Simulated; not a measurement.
Correlation energies from several functionals, in hartree. Species: He [He]; Co25+ [He]; Xe [Xe]; Al3+ [Ne]; Pd [Kr] 4d10. All-electron calculation, non-relativistic Kohn-Sham, PBE, spin-polarised, spherical densities, point nucleus. Program: a radial shooting solver on a logarithmic mesh with Libxc functionals. Every spin shell is full or empty, so the densities are truly spherical. Functionals are evaluated on that one density, not self-consistently.

functional         He      Co25+       Xe      Al3+       Pd
PW92         -0.11173   -0.26009  -5.1784  -0.84882  -4.3417
VWN5         -0.11212   -0.26091  -5.2004  -0.85320  -4.3608
Chachiyo     -0.10869   -0.25865  -5.1111  -0.83373  -4.2824
PBE         -0.041064  -0.048203  -2.9169  -0.38267  -2.4143
P86         -0.042972   -0.17574  -3.3082  -0.43152  -2.7351
revTPSS     -0.045420  -0.051027  -2.9544  -0.39520  -2.4470
SCAN        -0.037704  -0.045317  -2.9061  -0.37217  -2.4189
B95         -0.041619  -0.094784  -3.5543  -0.45319  -2.9222

Time and hardware: 5 timed runs behind this needed 0.05 to 0.2 s of wall time each (median 0.09 s), on one thread (processor not recorded).
